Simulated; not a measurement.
Problem. Coherent X-ray form factor from a spherical all-electron density. Method: scalar-relativistic Kohn-Sham, OLYP, spin-polarised, spherical densities, finite nucleus; Fermi nuclear charge, rms radius of each element as measured or else 0.836 A^(1/3) + 0.57 fm; computed with a radial shooting solver on a logarithmic mesh with Libxc functionals.

sin(theta)/lambda (1/angstrom),f0 (electrons)
0.05,94.330
0.1,90.438
0.15,85.838
0.2,81.128
0.25,76.502
0.3,72.090
0.4,64.261
0.5,57.812
0.6,52.436
0.8,43.864
1,37.360
1.25,31.114
1.5,26.108
2,18.865

The species is in the configuration that NIST lists as its ground one. Which atom or ion scatters so?

Solution. Neutral curium, [Rn] 5f7 6d1 7s2. Extrapolating in s^2 from the first two rows gives f0(0) = 95.6, near the electron count 96; among species with that count, the fall with angle is slower the higher Z, and the table is that of Z = 96; from so few rows the species is fixed only to a neighbour or two.

Time and hardware: the run behind this took 0.49 s on one thread (processor not recorded).
